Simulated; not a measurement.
Start from `CC(C)O[SiH2]Cl` and change one atom or group to get `CC(C)O[SiH3]`.

PBE0-D4/def2-TZVP geometries, multiplicity 1. Each molecule was computed in one conformer, which needn't be the lowest.

```
                                          property  `CC(C)O[SiH2]Cl`
               LUMO energy (B3LYP/def2-TZVPP) / eV              0.36
    size of the dipole moment (PBE/def2-TZVPP) / D              1.73
size of the dipole moment (ωB97M-V/def2-TZVPP) / D              1.76
                 HOMO energy (PBE/def2-TZVPP) / eV             -7.01
               HOMO–LUMO gap (PBE/def2-TZVPP) / eV              6.71
              HOMO–LUMO gap (PBE0/def2-TZVPP) / eV              9.07
```

(1) What does the change do to each property? (Estimate.)

Results:

(1) Computed: 
| property | `CC(C)O[SiH3]` | shift |
| --- | --- | --- |
| LUMO energy (B3LYP/def2-TZVPP) / eV | 0.17 | -0.19 |
| size of the dipole moment (PBE/def2-TZVPP) / D | 1.18 | -0.55 |
| size of the dipole moment (ωB97M-V/def2-TZVPP) / D | 1.24 | -0.52 |
| HOMO energy (PBE/def2-TZVPP) / eV | -6.55 | 0.46 |
| HOMO–LUMO gap (PBE/def2-TZVPP) / eV | 6.08 | -0.63 |
| HOMO–LUMO gap (PBE0/def2-TZVPP) / eV | 8.43 | -0.64 |

With PBE0 the HOMO rises by 0.46 eV and the LUMO falls by 0.17 eV, so the gap narrows by about 0.63 eV. PBE moves the HOMO by 0.46 eV and ωB97M-V by 0.45 eV. Dipoles are sizes alone; their direction can turn.

B3LYP here is the variant with VWN-RPA as its local correlation; programs differ in this.

Positive LUMOs are unbound, so they and the gaps depend on the basis.

Wall times of runs on species here (15 atoms): PBE0-D4/def2-TZVPP single point (2 runs), 3.9 to 9.5 s each on 2 to 4 threads, plus one NVIDIA H100 GPU for one of the runs; PBE0-D4/def2-TZVP vibrational analysis, 4.1 min on 4 threads. They ran on AMD EPYC 7R13 or Arm Neoverse V2. The hosts and some GPUs were shared with other jobs. The program was a development build.
